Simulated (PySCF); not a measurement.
NICS in isomers of C5H6F3P.

Probes without a nucleus sit at each ring's centroid and 1 Å off its mean plane on both sides; NICS is minus the shielding there, NICSzz its component along the normal. Level: GIAO PBE0/pcSseg-1 (PySCF, non-relativistic, gas phase) on the GFN2-xTB geometries, one conformer each. Atom numbers follow the mapped SMILES.

**Question.** Order these rings by mean NICS(1)zz, lowest (most negative) first (ppm).
A. ring C5–C6–C7–P8–C9 in `[F:1][C:2]([F:3])([F:4])[C:5]1=[CH:6][CH2:7][PH:8][CH2:9]1`
B. ring C7–C8–C9 in `[F:1][C:2]([F:3])=[C:4]([F:5])[PH:6][CH:7]1[CH2:8][CH2:9]1`
C. ring C3–C4–P9 in `[CH3:1][CH2:2][C:3]1=[C:4]([C:5]([F:6])([F:7])[F:8])[PH:9]1`
D. ring C2–C3–P8 in `[CH3:1][C:2]1=[C:3]([C:4]([F:5])([F:6])[F:7])[P:8]1[CH3:9]`

**Answer.** B (-22.8), D (-15.2), C (-14.2), A (-2.0).

| SMILES | ring | NICS(0) | NICS(1) | NICS(1)zz | HOMA | rms pucker (Å) | ring atoms with four or more neighbours |
| --- | --- | --- | --- | --- | --- | --- | --- |
| FC(F)=C(F)PC1CC1 | 3-membered carbocycle; formal bonds all single | -44.2 | -8.5 | -22.8 | – | 0.00 | 3 |
| CC1=C(C(F)(F)F)P1C | 3-membered ring with P; formal bonds 1 double, 2 single | -25.5 | -7.3 | -15.2 | -1.20 | 0.00 | 0 |
| CCC1=C(C(F)(F)F)P1 | 3-membered ring with P; formal bonds 1 double, 2 single | -27.0 | -7.5 | -14.2 | -1.33 | 0.00 | 0 |
| FC(F)(F)C1=CCPC1 | 5-membered ring with P; formal bonds 1 double, 4 single | -3.4 | -3.4 | -2.0 | – | 0.11 | 2 |

NICS(0) gives another order. The isotropic NICS(1) gives another order. HOMA uses Krygowski's 1993 parameters; it is left out where a ring has a four-coordinate atom, a triple bond, no multiple bond or a kind of bond without parameters. NICS(1) and NICS(1)zz are means over the two faces.

Time and hardware: 4 timed runs behind this (PBE0/pcSseg-1 NMR shielding; inputs of 15 atoms) needed 28 to 81 s of wall time each, on one thread of Intel Xeon Platinum 8259CL (where recorded). Some hosts were shared with other jobs, which can slow a run.
